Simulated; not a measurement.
**Ligand exchange: C2H6O2Si + BH(CH3)(SiH3) → C2H8O2Si2 + BH2(CH3)**

Species: C2H6O2Si `C=C[SiH](O)O`, singlet; BH(CH3)(SiH3), singlet; C2H8O2Si2 `C=C[Si](O)(O)[SiH3]`, singlet; BH2(CH3), singlet. The partners trade H for SiH3: Si–H and B–SiH3 bonds give way to Si–SiH3 and B–H.

Shapes, held fixed at every level: PBE0-D4/def2-TZVP. Flexible molecules stand in one conformer, not always the lowest. Programs: an electronic-structure code. Electronic energies: no zero-point or thermal term.

```csv
level,kind,ΔE (kJ/mol),less CCSD(T)/CBS estimate
PBE-D4/def2-TZVPP,GGA,-13.3,-4.4
r2SCAN-D4/def2-TZVPP,meta-GGA,-10.3,-1.4
wB97M-V/def2-TZVPP,range-separated hybrid,-8.4,+0.5
wB97X-V/def2-TZVPP,range-separated hybrid,-10.2,-1.3
MP2/def2-TZVPP,perturbation theory,-9.6,-0.7
CCSD/def2-TZVPP,coupled cluster or CI,-6.8,+2.1
CCSD(T)/CBS estimate,coupled cluster or CI,-8.9,0.0
```

The highest level, CCSD(T)/CBS estimate, gives ΔE = -8.9 kJ/mol; the levels span -13.3 to -6.8. The column of differences is taken from that level and isn't an error. No measured value is set beside it here. The CBS estimate extrapolates MP2 from def2-TZVPP and def2-QZVPP and adds CCSD(T) − MP2 in the triple-zeta set, cores frozen.

Run times: 23 of the runs behind this (inputs of 7 to 14 atoms) took 1.5 s to 2.3 min of wall time each (median 4.3 s), on 2 to 4 threads of AMD EPYC 7R13 or Arm Neoverse V2 (where recorded), plus one NVIDIA H100 GPU for 5 of the runs. Some hosts and some GPUs were shared, so the times are rough. The program was a development build.
